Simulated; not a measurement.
Trial structure: Se2F2, start arrangement: linear.

```xyz
4

Se     0.0000     0.0000    -1.2000
Se     0.0000     0.0000     1.2000
F      0.0000     0.0000    -2.9700
F      0.0000     0.0000     2.9700
```
Charge 0, spin multiplicity 1.

Q: Does this structure survive relaxation with B3LYP (VWN5)-D3(BJ)/def2-TZVP, restricted, and what comes out?

A: After 5 energy evaluations the energy has fallen by 8.14 kJ/mol and the network of the start is kept, and the end is a linear chain F–Se–Se–F. The end point (D∞h): saddle of order 2, 334i, 117i cm⁻¹. The lowest imaginary mode moves mainly F4, F3, Se2, Se1. The symmetry of the start probably held the run here.
Followed downhill from there, the structure relaxes by a further 153.0 kJ/mol and now the bonds are those of the previous point: a trans-bent chain F–Se–Se–F (now against before: Se–Se 2.21 against 2.57 Å; F–Se 1.85 against 1.76 Å; sorted bond angles differing by up to 39°). The end point (C2h): first-order saddle, 186i cm⁻¹. The lowest imaginary mode moves mainly F4, F3.
Pushed off the saddle, the structure relaxes by a further 155.3 kJ/mol and now the bonds are those of the previous point: a twisted (dihedral 89°) chain F–Se–Se–F (now against before: F–Se 1.79 against 1.85 Å; sorted bond angles differing by up to 36°; F–Se–Se–F torsions 89° against 180°). The end point (C2): minimum.

Final geometry:
```xyz
4

Se    -0.5041     0.5416    -0.9641
Se    -0.5041    -0.5416     0.9641
F      0.7319    -0.2865    -1.9620
F      0.7319     0.2865     1.9620
```

At the first point: This linear structure has bending modes that are not degenerate, as happens for one component of a Π or Δ state; one real determinant describes such a state only in part, and the triplet of the same configuration is expected lower. At the first point: The multiplicity was held at 1; other spin states were not compared, and one may lie lower. Bonds are judged by distance (1.2 times the sum of covalent radii, 1.32 for bridging hydrogen, 1.5 where pieces are held stiffly; atoms across a flat four-ring of two O, N, S or halogen bridges, and doubly bridged s-block atoms, are not joined).
